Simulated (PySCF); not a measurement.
# La(III) with different ligands

Computed with PySCF 2.14.0, PBE0, def2-SVP on the ligands, density fitting, scalar-relativistic core potentials, no spin-orbit coupling, vacuum. The metal has def2-SVP with ECP46. Each complex is relaxed within the symmetry of a template of the same shape. Distances are means of the shortest metal–ligand contacts, charges and spins Mulliken's; removal energies are rigid, with the ligand's formal charge and no counterpoise, so too large; for an anion taken off a cation in vacuum most of it is the attraction of opposite charges, and multiply charged cations can part far more cheaply with an electron moved from ligand to metal. Ligands: NC cyanide bound by N.

```csv
complex,point group,M–first ligand (Å),charge on M (e),HOMO–LUMO gap (eV),removal of one first-named ligand (eV),"strongest infrared band, degenerate modes summed (cm⁻¹)",unstable modes (below −25 cm⁻¹)
[LaBr2]+,C2v,2.652,1.28,5.14,13.06,269,0
```

Question: Order these by the energy to remove one first-named ligand, lowest first.
A. [La(OH)2]+
B. [LaCl2]+
C. [La(NH2)2]+
D. [La(CH3)2]+
E. [La(NC)2]+

Answer: E (13.08), B (14.10), D (14.82), C (16.22), A (16.79).

Question: What else do they give?

Answer: 
```tsv
complex	point group	M–first ligand (Å)	charge on M (e)	HOMO–LUMO gap (eV)	removal of one first-named ligand (eV)	strongest infrared band, degenerate modes summed (cm⁻¹)	unstable modes (below −25 cm⁻¹)
[La(OH)2]+	C2v	2.088	1.41	6.71	16.79	526	0
[La(NH2)2]+	C2v	2.203	1.22	5.16	16.22	–	0
[LaCl2]+	C2v	2.507	1.31	5.83	14.10	391	0
[La(NC)2]+	C2v	2.243	1.59	4.58	13.08	2061	0
[La(CH3)2]+	C2	2.387	1.30	4.42	14.82	448	0
```

Moved off a saddle point of the template and relaxed again: [La(NH2)2]+, [La(CH3)2]+. One start shape was tried for each, so a minimum needn't be the lowest isomer.

Run times: 24 timed runs behind this (inputs of 3 to 9 atoms) took 0.3 s to 2.9 min of wall time each (median 28 s), on 2 threads of various Arm Neoverse and Intel Xeon processors. The hosts were shared with other jobs.
